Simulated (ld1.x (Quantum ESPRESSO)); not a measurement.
**Building the PAW potential for californium (Cf) (PBE, scalar-relativistic).**

- Element: californium (Cf)
- Generator: ld1.x (Quantum ESPRESSO) 7.5
- Type: PAW
- Functional: PBE
- Relativity: scalar-relativistic
- Frozen core: [Xe] 4f14 5d10 6s2
- Valence charge: 18
- Reference configuration: 5f10 6p6 6d0 7s1 7p1
- Partial waves: 7s (bound): rcut 2.65, rcutus 3.65 bohr; 7s channel at 2.6 Ry: rcut 2.65, rcutus 3.65 bohr; 6p (bound): rcut 2.75, rcutus 2.95 bohr; 7p (bound): rcut 2.75, rcutus 2.95 bohr; 6d (bound, empty): rcut 2.80, rcutus 3.50 bohr; 6d channel at 0.55 Ry: rcut 2.80, rcutus 3.50 bohr; 5f (bound): rcut 1.30, rcutus 1.70 bohr; 5f channel at 2.7 Ry: rcut 1.30, rcutus 1.70 bohr
- Local potential: all-electron potential smoothed inside 2.90 bohr (lloc = -2)
- Core correction: Bessel-smoothed model core inside 1.15 bohr
- Augmentation charge: BESSEL, radius 1.10 bohr

Poles of the logarithmic derivatives, all-electron (AE) and pseudo (PS). s: poles at 0.3, 4.3 (AE) and 0.3, 3.8, 4.3 (PS) Ry. p: poles at -1.9, 1.4 (AE) and -1.9, 1.4 (PS) Ry. d: poles at 0.2, 3.1 (AE) and 0.2, 3.0 (PS) Ry. f: poles at -0.4, 2.0 (AE) and -0.4, 2.0 (PS) Ry. Test radius 3.94 bohr.

- Cutoffs needed: 55 Ry and 100 Ry (the cutoffs (Ry, on a coarse ladder) from which the occupation-weighted sum of valence levels, in a spherical-Bessel basis at the reference potential, stays within 10 and 1 mRy of its value at 400 Ry)
- Ghost test: no extra level below or beside the all-electron valence levels (s, p, d, f tested) (spherical-Bessel basis up to 400 Ry, 20 bohr box)
- Configuration tests: test run stopped at test 1 of 7 (negative rho)
- Lowest eigenvalue of the overlap operator: 0.07 (p channel)

Run time: the run behind this took 1.6 s of wall time on one thread (processor not recorded).
